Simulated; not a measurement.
Program: an electronic-structure code.

Input:

```yaml
accuracy: low
crystal:
  lattice:
    - [0.0, 5.43, 5.43]
    - [5.43, 0.0, 5.43]
    - [5.43, 5.43, 0.0]
  atoms:
    - { symbol: Si, position: [-0.00268476, 0.0207691, -0.01089139] }
    - { symbol: Si, position: [0.14707198, 0.10020385, 0.12875312] }
    - { symbol: Si, position: [-0.00883262, -0.00602523, 0.50709736] }
    - { symbol: Si, position: [0.09956527, 0.11124313, 0.63004903] }
    - { symbol: Si, position: [-0.01129796, 0.50743532, 0.02459029] }
    - { symbol: Si, position: [0.14747431, 0.65069104, 0.08406852] }
    - { symbol: Si, position: [-0.00376641, 0.49628935, 0.51514044] }
    - { symbol: Si, position: [0.12576647, 0.61986942, 0.65211863] }
    - { symbol: Si, position: [0.50369628, -0.01619496, -0.00437067] }
    - { symbol: Si, position: [0.6202427, 0.09655301, 0.12596127] }
    - { symbol: Si, position: [0.48566834, 0.00521204, 0.50657237] }
    - { symbol: Si, position: [0.62073856, 0.10982365, 0.62897972] }
    - { symbol: Si, position: [0.51594767, 0.4792435, -0.01323194] }
    - { symbol: Si, position: [0.61770891, 0.64446431, 0.1224466] }
    - { symbol: Si, position: [0.49197494, 0.49194102, 0.52074953] }
    - { symbol: Si, position: [0.6303255, 0.63023215, 0.60218947] }
    - { symbol: B, position: [0.83227054, 0.30383712, 0.79926545], spin: 1.0 }
magnetization:
  spin_polarized: true
basis:
  ecutwfc: 420.0
kpoints:
  mp_grid: { grid: [2, 2, 2] }
hamiltonian:
  xc: pbe
scf:
  occupations: { method: fermi_dirac, width: 0.02 }
  lower_state_search: "off"
  max_iter: 100
md:
  timestep: 1
  n_steps: 20
  ensemble: nvt_langevin
  temperature: 1260.0
  initial_velocities: maxwell_boltzmann
  seed: 908100
  friction: 0.05
  temperature_schedule: [{ n_steps: 500, end_temperature: 100.0 }]
```

Run as:

```bash
$ dft run input.yaml --threads 1 --pin off --max-ram 3072MiB --backend cpu --events-out ev --progress --plain --runs-dir out
```

Problem. What does the program answer?

Solution. The program refused the input.

```
Error: invalid value for `md.temperature_schedule`: takes 500 steps (the sum of its n_steps), more than the run's md.n_steps: 20 — raise that, or shorten the schedule
```

Cost: the PBE dynamics run behind this (17 atoms in its input) lasted 0.04 s of wall time on one thread of Arm Neoverse V1. The host was shared, and the program was a development build.
